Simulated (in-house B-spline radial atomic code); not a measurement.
## At³⁺: [Ar] 3d10 4s2 (4p1/2)1 (4p3/2)4 4d10 4f14 5s2 5p6 5d10 6s2 6p3 (with a hole in an inner shell)

Computed with a B-spline radial code for spherical atoms: Dirac-Kohn-Sham PBE0, spherical fractional occupations, Fermi nucleus of rms radius 5.53912 fm.

Z_r = [3n² - l(l+1)]/(2<r>); Z_e = n√(-2ε); the last column is Slater's effective charge. Values are occupation-weighted means over j. An effective charge above Z reflects the relativistic contraction of the inner shells.

```
shell  electrons   ε (eV)  <r> (bohr)    Z_r    Z_e  Slater
   1s          2   -95925     0.01529  98.10  83.97   84.70
   2s          2   -17472     0.06358  94.37  71.67   80.85
   2p          6   -15071     0.05816  85.97  66.56   80.85
   3s          2  -4327.7      0.1652  81.72  53.50   73.75
   3p          6  -3631.9      0.1671  74.80  49.01   73.75
   3d         10  -2866.8      0.1528  68.74  43.55   63.85
   4s          2  -1070.1       0.362  66.29  35.47   57.60
   4p          5  -816.87      0.3894  59.07  30.99   57.60
   4d         10  -554.11      0.4035  52.04  25.53   46.85
   4f         14  -255.73      0.4113  43.76  17.34   35.45
   5s          2  -235.47      0.7805  48.05  20.80   28.20
   5p          6  -165.24      0.8761  41.66  17.42   28.20
   5d         10  -80.229       1.076  32.08  12.14   14.85
   6s          2  -52.042         1.8  29.99  11.73    9.30
   6p          3   -34.81       2.176  24.36   9.60    9.30
```

The least bound orbital is 6p3/2 at -33.26 eV, and it is also the most diffuse (<r> = 2.244 bohr). The part-filled 4p shell lies below the filled 6s shell in orbital energy.

For the 1s electron the small component carries 10.6 % of the norm, the zero-frequency Breit interaction raises the level by 387.4 eV, self-energy by 256.1 eV, and vacuum polarisation lowers it by 57.23 eV.

Caution: exact exchange at fractional occupations of open shells leaves self-interaction of up to several eV.

Timing: the calculation behind this took 1.6 s (wall time) on one thread (processor not recorded).
